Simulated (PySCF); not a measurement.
Cards and structures have been mixed up. Pair them.

Structures:
1. `CCC=[Se]`
2. `CN1CCOCC1`
3. `[Cl][Sn]([O]C)([O]C)[O]C`
4. `O=Cc1ccc(C=O)o1`
5. `c1cc(c2ccccc2c1C)C(F)=O`

Card P (geometry PBE0-D3(BJ)/def2-SVP):
* Rotational constants A, B, C: 6.507, 0.884, 0.779 GHz
* Static isotropic polarisability (PBE0/def2-SVPD): 86.6 au
* HOMO energy (PBE0/def2-SVPD): -7.84 eV
* Dipole moment (PBE0/def2-SVPD): 0.38 D
* Strongest line among the 10 lowest singlet transitions (TDDFT PBE0/def2-SVPD): S3 at 4.57 eV (271 nm, f = 0.552)
* Largest of the computed one-bond spin–spin couplings (means over like bonds) (B3LYP/pcJ-1, spin–dipole term left out): 13C–1H +192.0 (×2), 13C–1H +186.1 (×2) Hz

Card Q (geometry PBE0-D3(BJ)/def2-SVP):
* Rotational constants A, B, C: 22.570, 1.786, 1.778 GHz
* Static isotropic polarisability (CAM-B3LYP/def2-SVPD): 68.4 au
* Lowest singlet excitation (TDDFT CAM-B3LYP/def2-SVPD): 2.07 eV (599 nm, f = 0.000)
* Dipole moment (CAM-B3LYP/def2-SVPD): 2.53 D
* Isotropic shieldings of nuclei other than C and H, by class (GIAO PBE0/pcSseg-1): -867 (1 Se) ppm
* 13C chemical shifts (computed TMS as zero) by class (GIAO PBE0/pcSseg-1): 297.2 (1 C), 54.7 (1 C), 14.7 (1 C) ppm

Card R (geometry PBE0-D3(BJ)/def2-SVP):
- Rotational constants A, B, C: 1.043, 0.621, 0.390 GHz
- Static isotropic polarisability (PBE0/def2-SVPD): 147.3 au
- Isotropic shieldings of nuclei other than C and H, by class (GIAO PBE/pcSseg-1): -95 (1 O), 132 (1 F) ppm
- Point group: Cs
- Lowest triplet excitation (Tamm–Dancoff) (TDA PBE0/def2-SVPD): 2.69 eV

Card S (geometry PBE0-D3(BJ)/def2-SVP):
- Rotational constants A, B, C: 1.024, 1.003, 0.874 GHz
- Static isotropic polarisability (PBE0/def2-SVPD): 101.9 au
- Isotropic shieldings of nuclei other than C and H, by class (GIAO KT2/pcSseg-1 (def2-TZVP on Sn)): 231 (3 O), 939 (1 Cl) ppm
- Strongest line among the 10 lowest singlet transitions (TDDFT PBE0/def2-SVPD): S5 at 5.51 eV (225 nm, f = 0.108)
- Lowest singlet excitation (TDDFT PBE0/def2-SVPD): 4.64 eV (267 nm, f = 0.009)
- Lowest triplet excitation (Tamm–Dancoff) (TDA PBE0/def2-SVPD): 4.25 eV
- Dipole moment (PBE0/def2-SVPD): 0.41 D

Card T (geometry PBE0-D3(BJ)/def2-SVP):
- Rotational constants A, B, C: 4.869, 2.361, 1.730 GHz
- Static isotropic polarisability (CAM-B3LYP/def2-SVPD): 72.7 au
- Strongest line among the 6 lowest singlet transitions (TDDFT CAM-B3LYP/def2-SVPD): S4 at 7.30 eV (170 nm, f = 0.102)
- Dipole moment (CAM-B3LYP/def2-SVPD): 1.38 D
- Point group: Cs

Species are written as SMILES; each is one conformer at its optimised geometry, gas phase (atoms past krypton carry core potentials, spin–orbit coupling is left out); the electronic structure was computed with PySCF and density fitting. NMR classes are plain means over equivalent atoms (diastereotopic ones count apart unless rotation or inversion swaps them), as if these changed places fast.

**Question.** Which card belongs to which structure?

**Answer.** P = 4, Q = 1, R = 5, S = 3, T = 2. What ties each card to its structure:
- 1 (card Q), C3H6Se, monoisotopic mass 122.0 u, 4 heavy atoms: 3 C in 3 classes; the least shielded carbon (297.2 ppm) is a carbon bonded to C, Se and H; an asymmetric top with C = 1.778 GHz, the highest such constant on the cards; polarisability 68.4 au for 58 electrons; dipole 2.53 D. NMR values of atoms bound to Se lack the spin–orbit term that these neighbours bring.
- 2 (card T), C5H11NO, monoisotopic mass 101.1 u, 7 heavy atoms: an asymmetric top with C = 1.730 GHz; polarisability 72.7 au for 56 electrons; dipole 1.38 D.
- 3 (card S), C3H9ClO3Sn, monoisotopic mass 247.9 u, 8 heavy atoms: a nearly oblate symmetric top with C = 0.874 GHz; polarisability 101.9 au for 118 electrons; dipole 0.41 D.
- 4 (card P), C6H4O3, monoisotopic mass 124.0 u, 9 heavy atoms: an asymmetric top with C = 0.779 GHz; polarisability 86.6 au for 64 electrons; dipole 0.38 D.
- 5 (card R), C12H9FO, monoisotopic mass 188.1 u, 14 heavy atoms: an asymmetric top with C = 0.390 GHz, the lowest such constant on the cards; polarisability 147.3 au for 98 electrons.

Wall time of the runs: PBE0/pcSseg-1 NMR shielding (10 atoms), 14 s; TDDFT CAM-B3LYP/def2-SVPD (2 runs, 10 to 18 atoms), 44 to 58 s each; B3LYP/pcJ-1 indirect spin-spin coupling (13 atoms), 65 s; PBE/pcSseg-1 NMR shielding (23 atoms), 2.4 min; KT2/pcSseg-1 Sn:def2-TZVP NMR shielding (17 atoms), 2.4 min; PBE0-D3(BJ)/def2-SVP geometry optimisation (5 runs, 10 to 23 atoms), 29 s to 12 min each; TDDFT PBE0/def2-SVPD (3 runs, 13 to 23 atoms), 2.9 to 8.4 min each. They ran on one thread of various AMD EPYC, Arm Neoverse and Intel Xeon processors (where recorded). Each time covers all that its run computed. Some hosts were shared with other jobs.
